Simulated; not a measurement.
`B/C=C(\C)O` + `[O]=[V]([OH])([OH])[OH]` → `C[O][V](=[O])([OH])[OH]` + `B/C=C/O`  (substitution at a C–C bond)

Program: an electronic-structure code. Geometries: PBE0-D4/def2-TZVP. ΔE: electronic, gas phase. CCSD(T)/CBS is the MP2 limit (def2-TZVPP, def2-QZVPP) plus CCSD(T) − MP2 in def2-TZVPP, frozen cores. This one scheme is used for every species. Double bonds are as drawn, so ΔE can hold a change between cis and trans. Functionals use def2-TZVPP. For V outer-core shells are correlated without core-valence functions, which leaves a few kJ/mol of doubt a bond. Scalar relativity is left out up to krypton. One conformer a species, not always the lowest.

`B/C=C(\C)O`:

Cartesian coordinates in Å:
```
B -0.953 1.320 -1.142
C 0.337 1.056 -0.412
C 0.606 -0.061 0.308
C -0.296 -1.224 0.521
O 1.805 -0.161 0.909
H -1.103 2.339 -1.754
H -1.860 0.534 -1.136
H 1.149 1.781 -0.429
H -0.486 -1.360 1.591
H 0.178 -2.139 0.149
H -1.245 -1.089 0.012
H 1.869 -0.995 1.384
```

`[O]=[V]([OH])([OH])[OH]`:

Z-matrix (Å, degrees):
```
V
O 1 1.764
O 1 1.764 2 109.6
O 1 1.556 2 109.4 3 -119.9
O 1 1.764 2 109.6 3 120.2
H 2 0.961 1 121.3 3 119.9
H 3 0.961 1 121.3 2 -119.9
H 5 0.961 1 121.3 2 119.9
```

`C[O][V](=[O])([OH])[OH]`:

```xyz
11

C     1.644    0.640   -0.860
O     0.487   -0.131   -0.679
V    -0.773   -0.184    0.523
O    -0.411    0.785    1.687
O    -0.923   -1.846    1.110
O    -2.311    0.379   -0.168
H     1.831    1.280    0.007
H     1.527    1.266   -1.750
H     2.498   -0.027   -1.007
H    -0.900   -2.045    2.050
H    -2.669   -0.116   -0.913
```

`B/C=C/O`:

```xyz
9

B    -0.600    1.467   -0.069
C    -0.202    0.057   -0.430
C     0.466   -0.688    0.474
O     0.893   -1.940    0.330
H    -0.312    1.892    1.016
H    -1.193    2.172   -0.833
H    -0.428   -0.398   -1.396
H     0.723   -0.297    1.454
H     0.652   -2.262   -0.547
```

| species | PBE0-D4 energy (Eh) |
| --- | --- |
| `B/C=C(\C)O` | -218.40529 |
| `[O]=[V]([OH])([OH])[OH]` | -1246.48841 |
| `C[O][V](=[O])([OH])[OH]` | -1285.75104 |
| `B/C=C/O` | -179.11907 |

**Question.** Work out ΔE.

**Answer.** ΔE = (-1285.75104) + (-179.11907) − (-218.40529) − (-1246.48841) = 0.02359 Eh = +0.64 eV. CCSD(T)/CBS gives +0.63 eV.

Largest T1 diagnostic among the species: 0.032, so the coupled-cluster value is less sure than usual.

From PBE to PBE0 (25 % exact exchange), in def2-TZVPP and without D4, ΔE moves by +0.04 eV. The D4 term adds +0.03 eV with B3LYP and +0.01 eV with PBE0; it sums over pairs of atoms, weighted by their polarisabilities, and B3LYP, whose exchange is more repulsive, gets the larger term. In def2-TZVPP, CCSD(T) changes the Hartree–Fock value by +0.10 eV (the triples alone add −0.00 eV) and MP2 changes it by +0.11 eV.

B3LYP here is the variant with VWN-RPA as its local correlation; programs differ in this.

Wall-clock times of runs on species here (8 to 12 atoms): PBE0-D4/def2-TZVPP single point (4 runs), 0.85 to 3.7 s each on 2 to 4 threads, plus one NVIDIA H100 GPU for one of the runs; MP2/def2-QZVPP single point (2 runs), 7 to 23 s each on 4 threads; PBE0-D4/def2-TZVP relaxation (4 runs), 7 to 22 s each on 2 to 4 threads, plus one NVIDIA H100 GPU for one of the runs; CCSD(T)/def2-TZVPP single point (4 runs), 2.2 s to 3.3 min each on 2 to 4 threads, plus one NVIDIA H100 GPU for 2 of the runs; PBE0-D4/def2-TZVP vibrational analysis (2 runs), 86 to 99 s each on 3 to 4 threads, plus one NVIDIA H100 GPU for one of the runs; CCSD(T)/def2-QZVPP single point (2 runs), 7.5 s to 3.7 min each on one NVIDIA H100 GPU, with 2 to 3 threads. They ran on various AMD EPYC and Arm Neoverse processors (where recorded). Some hosts and some GPUs were shared, and the program was a development build.
